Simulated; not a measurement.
Reaction (redistribution): `[F][Mg][F]` + `C[O][SnH2][OH]` → `C[O][Mg][F]` + `[OH][SnH2][F]`

Gas-phase electronic energies from the program, PBE0-D4/def2-TZVP geometries. CBS: MP2 limit from def2 TZ/QZ plus the TZ coupled-cluster correction, frozen cores. Functionals use def2-TZVPP. B3LYP here is the variant with VWN-RPA as its local correlation; programs differ in this. def2 core potentials past Kr. For Mg, Sn outer-core shells are correlated without core-valence functions, which leaves a few kJ/mol of doubt a bond. Each species was taken in one conformer, which may not be the lowest.

`[F][Mg][F]`:

```xyz
3

F    -1.493    0.749    0.510
Mg    0.000    0.000    0.000
F     1.493   -0.748   -0.510
```

`C[O][SnH2][OH]`:

Z-matrix (Å, degrees):
```
C
O 1 1.404
H 1 1.094 2 108.3
H 1 1.099 2 112.6 3 -118.8
H 1 1.099 2 112.6 3 118.8
Sn 2 1.962 1 121.3 3 -179.8
O 6 1.952 2 101.0 1 -179.9
H 6 1.706 2 110.0 1 -64.1
H 6 1.707 2 109.9 1 64.2
H 7 0.961 6 110.9 2 -0.5
```

`C[O][Mg][F]`:

```xyz
7

C    -0.282   -0.064   -1.131
O     0.052    0.012    0.204
Mg    0.474    0.107    1.900
F     0.896    0.202    3.597
H    -1.222    0.465   -1.344
H     0.494    0.382   -1.769
H    -0.413   -1.105   -1.457
```

`[OH][SnH2][F]`:

Cartesian coordinates in Å:
```
O 1.028 0.819 0.755
Sn -0.470 -0.144 -0.034
F -0.168 -0.088 -1.931
H 1.885 0.428 0.570
H -0.430 -1.801 0.350
H -1.846 0.786 0.290
```

```tsv
level	ΔE (kJ/mol)	difference from CCSD(T)/CBS
PBE-D4	14.1	-2.6
r2SCAN-D4	10.8	-5.9
PBE0-D4	13.4	-3.3
B3LYP-D4	12.2	-4.5
ωB97X-V	12.4	-4.3
ωB97M-V	12.3	-4.4
B2PLYP	11.5	-5.2
PBE	11.3	-5.4
r2SCAN	10.0	-6.7
PBE0	11.0	-5.7
B3LYP	7.8	-8.9
HF/def2-TZVPP	5.6	-11.1
MP2/def2-TZVPP	18.5	1.8
SCS-MP2/def2-TZVPP	15.6	-1.1
CCSD/def2-TZVPP	14.9	-1.8
CCSD(T)/def2-TZVPP	16.7	0.0
HF/def2-QZVPP	6.4	-10.3
MP2/def2-QZVPP	18.8	2.1
SCS-MP2/def2-QZVPP	15.8	-0.9
HF/CBS(def2)	6.5	-10.2
MP2/CBS(def2)	18.5	1.8
CCSD/CBS(def2)	14.9	-1.8
CCSD(T)/CBS	16.7	0
```

Largest T1 diagnostic among the species: 0.014.

The D4 term adds +4.4 kJ/mol with B3LYP and +2.4 kJ/mol with PBE0; it sums over pairs of atoms, weighted by their polarisabilities, and B3LYP, whose exchange is more repulsive, gets the larger term. In def2-TZVPP, CCSD(T) changes the Hartree–Fock value by +11.2 kJ/mol (the triples alone add +1.8 kJ/mol) and MP2 changes it by +13.0 kJ/mol.

CCSD(T)/CBS has its own doubt, a few kJ/mol and more with outer-core shells, so smaller differences from it don't rank the levels.

Wall times of runs on species here (3 to 10 atoms): PBE-D4/def2-TZVPP single point (4 runs), 0.75 to 2.8 s each; B3LYP-D4/def2-TZVPP single point (4 runs), 1.1 to 5.5 s each; B97M-V/def2-TZVPP single point (3 runs), 2.1 to 8 s each; wB97M-V/def2-TZVPP single point (4 runs), 2.9 to 12 s each; CCSD(T)/def2-QZVPP single point, 15 s; PBE0-D4/def2-TZVP vibrational analysis (3 runs), 13 to 67 s each. They ran on 2 threads of AMD EPYC 7R13 (where recorded). Some hosts were shared, and the program was a development build.
